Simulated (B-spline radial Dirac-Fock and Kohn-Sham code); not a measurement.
**What relativity does to the binding energies of At⁷²⁺**

System: the At⁷²⁺ ion, 1s2 2s2 2p6 3s2 3p1.

Both columns are ΔSCF binding energies of the configuration average from a radial atomic solver: non-relativistic Hartree-Fock with a point nucleus, and Dirac-Fock with a finite nucleus and the Coulomb interaction alone, averaged over the two j levels with weights 2j+1.

```csv
shell,Hartree-Fock (eV),Dirac-Fock (eV),shift (eV),shift (%)
1s,92208.5,103037.3,+10828.74,+11.74
2s,20820.8,23948.7,+3127.98,+15.02
2p,20350.6,21531.3,+1180.70,+5.80
3s,8722.0,9709.5,+987.53,+11.32
3p,8579.5,9034.7,+455.22,+5.31
```

Relativity binds 1s, 2s, 2p, 3s, 3p more strongly, among those listed most of all 2s in relative terms.

Values without a named source are computed, but for edge energies of neutral atoms, which are taken from tables.
